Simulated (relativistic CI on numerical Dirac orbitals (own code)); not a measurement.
**Calculated levels, Cf LXXVI**

These numbers are calculated, not measured: Dirac-Coulomb-Breit CI, KLI orbitals optimised for each configuration, QED by a radiative potential, unscaled Slater integrals (own radial code, finite nucleus).

CI space (outside the closed core [Ne]): 3s²3p⁶3d⁵, 3s²3p⁵3d⁶, 3s²3p⁴3d⁷, 3s3p⁶3d⁶, 3p⁶3d⁷, 3s3p⁵3d⁷, 3s²3p⁶3d⁴4s, 3s²3p⁶3d⁴4p, 3s²3p⁴3d⁶4s, 3s²3p⁶3d⁴4d, 3s²3p⁵3d⁵4s, 3s²3p⁴3d⁶4p, 3s²3p⁶3d⁴4f, 3s²3p⁵3d⁵4p, 3s3p⁵3d⁶4s, 3s²3p⁶3d³4s², 3s3p⁵3d⁶4p, 3s²3p⁶3d³4s4p, 3s3p⁶3d⁵4s, 3s²3p⁵3d⁴4s². Levels of other configurations are missing.

The lowest level is 3s²3p⁶3d⁵ ²D5/2, with 29 % of that term; Hund's rules for 3s²3p⁶3d⁵ give ⁶S with J = 5/2, of which the calculation keeps J, while another term leads.

| No. | Configuration | Term | J | E (eV) | % | Next component (%) | Landé g |
| --- | --- | --- | --- | --- | --- | --- | --- |
| 1 | 3s²3p⁶3d⁵ | ²D | 5/2 | 0.000 | 29 | 21 ⁴P | 1.206 |
| 2 | 3s²3p⁶3d⁵ | ⁶S | 5/2 | 249.703 | 28 | 25 ⁴P | 1.297 |
| 3 | 3s²3p⁶3d⁵ | ⁴G | 7/2 | 264.589 | 29 | 27 ²F | 1.151 |
| 4 | 3s²3p⁶3d⁵ | ²H | 11/2 | 264.598 | 48 | 27 ⁴G | 1.075 |
| 5 | 3s²3p⁶3d⁵ | ⁴D | 3/2 | 268.775 | 36 | 25 ⁴P | 1.088 |
| 6 | 3s²3p⁶3d⁵ | ²G | 9/2 | 274.722 | 38 | 23 ⁴F | 1.113 |
| 7 | 3s²3p⁶3d⁵ | ²D | 5/2 | 281.579 | 43 | 22 ²F | 1.108 |
| 8 | 3s²3p⁶3d⁵ | ²F | 7/2 | 287.335 | 39 | 38 ²G | 1.046 |
| 9 | 3s²3p⁶3d⁵ | ²S | 1/2 | 290.712 | 38 | 30 ⁴P | 1.676 |
| 10 | 3s²3p⁶3d⁵ | ²D | 3/2 | 317.085 | 68 | 14 ⁴F | 0.804 |
| 11 | 3s²3p⁶3d⁵ | ⁶S | 5/2 | 512.737 | 40 | 26 ⁴G | 1.329 |
| 12 | 3s²3p⁶3d⁵ | ⁴G | 11/2 | 524.102 | 52 | 48 ²I | 1.081 |
| 13 | 3s²3p⁶3d⁵ | ⁴D | 7/2 | 525.491 | 52 | 43 ⁴G | 1.197 |
| 14 | 3s²3p⁶3d⁵ | ⁴G | 9/2 | 527.644 | 66 | 34 ²G | 1.129 |
| 15 | 3s²3p⁶3d⁵ | ²I | 13/2 | 529.783 | 100 |  | 1.054 |
| 16 | 3s²3p⁶3d⁵ | ⁴D | 1/2 | 537.954 | 80 | 19 ²S | 0.384 |
| 17 | 3s²3p⁶3d⁵ | ⁴P | 3/2 | 538.811 | 54 | 36 ⁴F | 1.142 |
| 18 | 3s²3p⁶3d⁵ | ²F | 5/2 | 539.470 | 43 | 34 ⁴D | 1.013 |
| 19 | 3s²3p⁶3d⁵ | ²H | 9/2 | 546.074 | 54 | 46 ⁴F | 1.082 |
| 20 | 3s²3p⁶3d⁵ | ²G | 7/2 | 549.600 | 61 | 36 ²F | 0.967 |
| 21 | 3s²3p⁶3d⁵ | ²D | 3/2 | 553.230 | 81 | 19 ⁴D | 0.853 |
| 22 | 3s²3p⁶3d⁵ | ⁴F | 5/2 | 554.569 | 66 | 27 ²D | 1.039 |
| 23 | 3s²3p⁶3d⁵ | ²G | 7/2 | 562.902 | 50 | 30 ²F | 1.013 |
| 24 | 3s²3p⁶3d⁵ | ⁴P | 1/2 | 563.987 | 52 | 45 ²P | 1.719 |
| 25 | 3s²3p⁶3d⁵ | ²G | 9/2 | 576.086 | 82 | 10 ⁴F | 1.095 |
| 26 | 3s²3p⁶3d⁵ | ²P | 3/2 | 599.669 | 74 | 23 ²D | 1.163 |
| 27 | 3s²3p⁶3d⁵ | ²D | 5/2 | 606.641 | 83 | 9 ²F | 1.162 |
| 28 | 3s²3p⁵3d⁶ | ⁴G° | 11/2 | 712.957 | 44 | 25 ⁶F° | 1.237 |
| 29 | 3s²3p⁵3d⁶ | ²D° | 5/2 | 725.496 | 32 | 23 ⁴P° | 1.220 |
| 30 | 3s²3p⁵3d⁶ | ⁴F° | 9/2 | 727.663 | 39 | 26 ²G° | 1.221 |

Energies count from the lowest computed level; ° marks odd parity.

The mean weight of the leading LS term, summed over parents, in these 30 levels is 53 %, and that of the leading jj configuration (from the same eigenvectors) 99 %, so jj coupling describes them better and the LS labels are nominal.

At this charge energies of transitions that change n are usually good to better than 1 %, and those within a shell (Δn = 0) to a few per cent.

LS names give the leading component of a level, which can be under half, so a name can repeat, a term be missing and a line seem to break the LS rules.

Time and hardware: the run behind this took 15 s on one thread (processor not recorded).
